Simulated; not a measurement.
What each rung costs, and what it gives

The pair of CO (SMILES [C-]#[O+], atoms 1–2) and SiH₃Cl (SMILES [SiH3]Cl, atoms 3–7), both closed shells, in one local arrangement (a lower one may exist), relaxed at PBE0-D4/def2-TZVP:

```tsv
atom	x (Å)	y (Å)	z (Å)
C1	0.0996	-0.3139	-2.3925
O2	0.6263	0.0456	-3.3169
Si3	-0.2389	-0.0310	1.1783
Cl4	1.2184	1.2715	0.5363
H5	-0.3562	0.1101	2.6482
H6	0.1674	-1.4089	0.8238
H7	-1.5163	0.3267	0.5228
```

Interaction energies are counterpoise-corrected; the time is that of the whole pair.

Basis: as named in each row; cores frozen in the correlated methods. B3LYP uses VWN-RPA correlation. Extrapolation: Hartree–Fock as exp(−7.88 √X), correlation as X^−2.97.

Times are rough, for one single point on 4 threads of a shared host (Arm Neoverse V1).

The estimate by CCSD(T) at an estimated basis limit (MP2 extrapolated from triple and quadruple zeta, plus CCSD(T) − MP2 in triple zeta) is -0.051 eV.

| method | basis | time (s) | interaction energy (eV) | method less estimate |
| --- | --- | --- | --- | --- |
| HF | STO-3G | under 1 | -0.020 | 0.031 |
| PBE-D4 | STO-3G | under 1 | -0.071 | -0.021 |
| SPW92 | def2-SVP | under 1 | -0.097 | -0.046 |
| PBE-D4 | def2-SVP | under 1 | -0.064 | -0.014 |
| B3LYP-D4 | 6-31G | under 1 | -0.067 | -0.016 |
| PBE0-D4 | def2-SVP | under 1 | -0.062 | -0.011 |
| CCSD(T) | def2-SVP | 1 | -0.011 | 0.039 |
| revPBE-D4 | def2-TZVPPD | 2 | -0.042 | 0.009 |
| PBE-D4 | def2-TZVPPD | 2 | -0.062 | -0.011 |
| BLYP-D4 | def2-TZVPPD | 2 | -0.041 | 0.009 |
| PBE0-D4 | def2-TZVPPD | 2 | -0.056 | -0.006 |
| B3LYP-D4 | def2-TZVPPD | 2 | -0.048 | 0.003 |
| HSE06-D4 | def2-TZVPPD | 2 | -0.056 | -0.006 |
| wB97M-V | def2-SVP | 3 | -0.056 | -0.006 |
| r2SCAN-D4 | def2-TZVPPD | 3 | -0.046 | 0.004 |
| B2PLYP | def2-TZVPPD | 4 | -0.014 | 0.037 |
| wB97X-V | def2-TZVPPD | 6 | -0.055 | -0.004 |
| B97M-V | def2-TZVPPD | 6 | -0.057 | -0.006 |
| wB97M-V | def2-TZVPPD | 7 | -0.054 | -0.004 |
| MP2 | def2-QZVPPD | 11 | -0.053 | -0.002 |
| CCSD(T) | def2-TZVPPD | 58 | -0.040 | 0.011 |

No T1 diagnostic of these runs exceeds 0.020.
